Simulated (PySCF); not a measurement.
**Dipole response of Rn⁺ (radon, charge +1)**

[Xe] 4f14 5d10 6s2 6p5, 2P determinant. Calculation: PySCF 2.14, in aug-cc-pwCVTZ-DK3 with one added diffuse shell each of s, d, f type (12s10p9d6f1g, 138 functions); the spin-free X2C one-electron Hamiltonian (Gaussian nucleus). Coupled (time-dependent) response in atomic units; α is the mean over directions.

```json
{"method": "TPSSh", "mean α (bohr³)": "22.25", "α xx, yy, zz": "20.91, 22.92, 22.92", "C₆ (like pair)": "228.8", "S(−4)": "75.77"}
```

S(−4) is the Cauchy moment in α(ω) = α(0) + S(−4) ω² + …

Spin-orbit coupling is absent.

α(iu) at TPSSh:

```csv
u (hartree),α(iu) (bohr³)
0,22.25
0.0500,22.06
0.100,21.52
0.200,19.65
0.300,17.28
0.500,12.77
0.750,8.846
1.00,6.443
1.50,3.935
2.00,2.724
3.00,1.581
5.00,0.7436
```

A single London oscillator, α(iu) = α/(1 + u²/ω²), gives C₆ = (3/4) ω α². Matching the computed C₆ needs ω = 4 × 228.8 / (3 × 22.25²) = 0.616 hartree.

For an ion, C₆ is the dispersion term alone; charge-induced terms of lower order in 1/R come first.

The components differ because the open shell of this determinant is not spherical; for a pure term their mean is the scalar polarisability.

Spin-orbit coupling, absent here, splits the open shell strongly.

Run time: the PySCF run behind this took 2.9 min of wall time on 2 threads of Arm Neoverse V2. The host was shared, so the time is rough. Work shared with other runs, such as the integrals, isn't counted.
